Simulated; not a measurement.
Species: Np17+. Configuration: [Xe] 4f14 5d8 (the NIST ground configuration). Calculated with a radial shooting solver on a logarithmic mesh with Libxc functionals: scalar-relativistic Kohn-Sham, SCAN, spin-polarised, spherical densities, finite nucleus; open shells are filled with parallel spins first (spin-orbit coupling, left out, can overturn this in heavy ions); meta-GGA in the generalised Kohn-Sham scheme; Fermi nuclear charge, rms radius 5.7436 fm.

Unscreened Slater integrals over Kohn-Sham orbitals (eV). They are taken over the spin-up orbitals.

\begin{tabular}{lr}
integral & value \\ \hline
F0(5d,5d) & 30.590 \\
F2(5d,5d) & 16.366 \\
F4(5d,5d) & 11.272 \\
F0(5d,5p) & 32.216 \\
F2(5d,5p) & 17.091 \\
G1(5d,5p) & 21.419 \\
G3(5d,5p) & 13.626 \\
F0(5d,5s) & 33.486 \\
G2(5d,5s) & 15.338 \\
F0(5p,5p) & 34.242 \\
F2(5p,5p) & 18.569 \\
F0(5p,5s) & 35.879 \\
G1(5p,5s) & 23.920 \\
F0(5s,5s) & 37.905 \\
\end{tabular}

Derived for the open shells (J is the average intra-shell exchange parameter used in DFT+U). 5d: Racah B = F2/49 - 5 F4/441 = 0.2062 eV, C = 35 F4/441 = 0.8946 eV, C/B = 4.34, F4/F2 = 0.689, J = (F2 + F4)/14 = 1.974 eV.

Cost: the run behind this took 0.28 s of wall time on one thread (processor not recorded).
